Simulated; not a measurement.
Values are calculated unless marked as measured or tabulated.
All-electron atom: Ra I in [Rn] 7s2. Code: a radial shooting solver on a logarithmic mesh with Libxc functionals. Model: scalar-relativistic Kohn-Sham, BLYP, spin-polarised, spherical densities, finite nucleus; Fermi nuclear charge, rms radius 5.7211 fm.

Local quantities along the radius. ELF = 1/(1 + alpha^2) is the electron localisation function; alpha = (tau - tau_W)/tau_unif compares the Pauli kinetic energy density with that of the uniform gas (summed over spins); 4 pi r^2 rho is in e/bohr. tau is taken from the large components.

r (bohr)    ELF     alpha  4 pi r^2 rho
0.001509  0.999   0.02607         30.13
0.002078  0.999   0.03191         44.48
0.002885  0.998   0.04208         63.67
0.003973  0.996   0.06026         85.62
0.005515  0.991   0.09789         107.7
0.007656  0.967    0.1841         122.7
0.01054   0.866    0.3940         124.5
0.01464   0.556    0.8938         115.2
0.02016   0.337     1.403         111.4
0.02798   0.479     1.042         132.6
0.03853   0.719    0.6250         164.8
0.05349   0.671    0.7007         163.6
0.07426   0.368     1.312         135.9
0.1023    0.519    0.9623         149.8
0.142     0.703    0.6506         155.9
0.1955    0.348     1.369         104.5
0.2714    0.531    0.9404         107.1
0.3737    0.703    0.6500         101.2
0.5188    0.352     1.358         48.95
0.7202    0.555    0.8958         33.60
0.9918    0.582    0.8468         21.65
1.377     0.369     1.307         10.21
1.896     0.643    0.7455         5.987
2.632     0.469     1.064         2.505
3.625     0.210     1.938        0.9449
5.032     0.776    0.5371        0.4754
6.985     0.994   0.07745        0.1503
9.619     1.000   0.01107       0.01948
13.35     1.000  0.001129     0.0007373

On this mesh the ELF has minima near r = 0.020, 0.074, 0.23, 0.61, 1.4, 3.6 bohr, which separate the shells, and maxima near 0.046 (0.74), 0.14 (0.70), 0.37 (0.70), 0.85 (0.66), 2.2 (0.65).

Cost: the calculation behind this took 0.44 s of wall time on one thread (processor not recorded).
